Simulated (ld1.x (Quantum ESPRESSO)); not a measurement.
Pseudopotential generation for gold: ultrasoft, LDA (PZ), fully relativistic.

* Element: gold
* Generator: ld1.x (Quantum ESPRESSO) 7.5
* Type: ultrasoft
* Functional: LDA (PZ)
* Relativity: fully relativistic
* Frozen core: [Kr] 4d10 4f14
* Valence charge: 19
* Reference configuration: 5s2 5p6 5d10 6s1 6p0
* Partial waves: 5s (bound): rcut 1.35, rcutus 1.55 bohr; 6s (bound): rcut 1.35, rcutus 1.55 bohr; 5p (bound): rcut 1.45, rcutus 1.75 bohr; 6p (bound, empty): rcut 1.45, rcutus 1.75 bohr; 5d (bound): rcut 1.75, rcutus 2.40 bohr; 5d channel at 3.1 Ry: rcut 1.75, rcutus 2.40 bohr
* Local potential: all-electron potential smoothed inside 1.45 bohr (lloc = -1)
* Core correction: Bessel-smoothed model core inside 1.25 bohr
* Augmentation charge: built from norm-conserving waves at rcut, not smoothed further

Open shells are filled in proportion to 2j + 1 (rel_dist='average').

All-electron outer shells of the reference configuration (LDA (PZ), scalar-relativistic, ld1.x):

| shell | level (eV) | outermost node (bohr) | outermost maximum (bohr) |
| --- | --- | --- | --- |
| 4d | -325.88 | 0.20 | 0.41 |
| 5s | -108.78 | 0.48 | 0.84 |
| 4f | -81.59 | – | 0.37 |
| 5p | -60.06 | 0.52 | 0.96 |
| 5d | -7.12 | 0.56 | 1.21 |
| 6s | -6.09 | 1.11 | 2.32 |
| 6p | -0.89 | 1.32 | 3.51 |

**Question.** Does this generation succeed?

**Answer.** No. ld1.x (Quantum ESPRESSO) 7.5 stopped with "chargeps: negative rho": the pseudo-density turned negative during the self-consistent test, most likely because a state had been found with a wrong node count and its wave set to zero before. Before that it printed "Warning: n=2, l=1 expected 0 nodes, found 1".

The run behind this lasted 0.92 s of wall time on one thread (processor not recorded).
